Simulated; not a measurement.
Reactions of CH6OSiTe (`[SiH3]OC[TeH]`).

Computed with an electronic-structure code on PBE0-D4/def2-TZVP structures; ΔE is electronic, products minus reactants. CCSD(T)/CBS adds triple-zeta CCSD(T) − MP2 to the extrapolated MP2 energy (def2 sets, frozen cores). This one scheme is used for every species. Functionals use def2-TZVPP. B3LYP here is the variant with VWN-RPA as its local correlation; programs differ in this. Elements past krypton have def2 core potentials. For Ga, Ge, In, Te outer-core shells are correlated without core-valence functions, which leaves a few kJ/mol of doubt a bond. Scalar relativity is left out up to krypton. One conformer a species, not always the lowest.

```json
{"reaction": "`[SiH3]OC[TeH]` + `[NH2][GaH][OH]` → `[NH2][GaH][O][SiH3]` + `OC[TeH]`", "B3LYP-D4 (kJ/mol)": "-21", "ωB97M-V (kJ/mol)": "-21"}
{"reaction": "`[SiH3]OC[TeH]` + `S[SiH]1CO1` → `[TeH][SiH]1CO1` + `[SiH3]OCS`", "B3LYP-D4 (kJ/mol)": "13", "ωB97M-V (kJ/mol)": "11"}
{"reaction": "`[SiH3]OC[TeH]` + `[OH][In]([Cl])[Cl]` → `[SiH3][O][In]([Cl])[Cl]` + `OC[TeH]`", "B3LYP-D4 (kJ/mol)": "-10", "ωB97M-V (kJ/mol)": "-13"}
{"reaction": "`[SiH3]OC[TeH]` + `FCCl` → `FC(Cl)[TeH]` + `CO[SiH3]`", "B3LYP-D4 (kJ/mol)": "21", "ωB97M-V (kJ/mol)": "19"}
{"reaction": "`[SiH3]OC[TeH]` + `C=C[Si](O)(O)S` → `O[Si](O)(S)[TeH]` + `C=CCO[SiH3]`", "B3LYP-D4 (kJ/mol)": "-57", "ωB97M-V (kJ/mol)": "-61"}
{"reaction": "`[SiH3]OC[TeH]` + `[OH][GeH3]` → `[GeH3][O]C[TeH]` + silanol", "B3LYP-D4 (kJ/mol)": "3", "ωB97M-V (kJ/mol)": "2"}
{"reaction": "`[SiH3]OC[TeH]` + `C[Si](N)(O)F` → `C[Si](O)(F)[TeH]` + `NCO[SiH3]`", "B3LYP-D4 (kJ/mol)": "19", "ωB97M-V (kJ/mol)": "16"}
{"reaction": "`[SiH3]OC[TeH]` + `FC1CO1` → `FC1([TeH])CO1` + `CO[SiH3]`", "B3LYP-D4 (kJ/mol)": "15", "ωB97M-V (kJ/mol)": "12"}
{"reaction": "`[SiH3]OC[TeH]` + `[F][GeH3]` → `F[SiH3]` + `[GeH3][O]C[TeH]`", "B3LYP-D4 (kJ/mol)": "-4", "ωB97M-V (kJ/mol)": "-5"}
{"reaction": "`[SiH3]OC[TeH]` + `N=C(O)F` → `N=C(F)O[SiH3]` + `OC[TeH]`", "B3LYP-D4 (kJ/mol)": "22", "ωB97M-V (kJ/mol)": "21"}
```

**Question.** Give the CCSD(T)/CBS values in the same order. (Estimate.)

**Answer.** The calculation gave: -20, 12, -15, 21, -59, 1, 21, 15, -11, 20 kJ/mol.

Largest T1 diagnostic: 0.014, for `[OH][In]([Cl])[Cl]`.

Wall-clock times of runs on species here (5 to 13 atoms): PBE0-D4/def2-TZVPP single point (27 runs), 0.4 to 7.5 s each on 2 to 4 threads, plus one NVIDIA H100 GPU for one of the runs; B97M-V/def2-TZVPP single point (22 runs), 1.1 to 12 s each on 2 to 4 threads; PBE0-D4/def2-TZVP relaxation (26 runs), 2.2 s to 3.1 min each on 2 to 4 threads, plus one NVIDIA H100 GPU for one of the runs; PBE0-D4/def2-TZVP vibrational analysis (22 runs), 7.5 s to 3.5 min each on 2 to 4 threads. They ran on various AMD EPYC, Arm Neoverse and Intel Xeon processors (where recorded). Some hosts and some GPUs were shared with other jobs. The program was a development build.
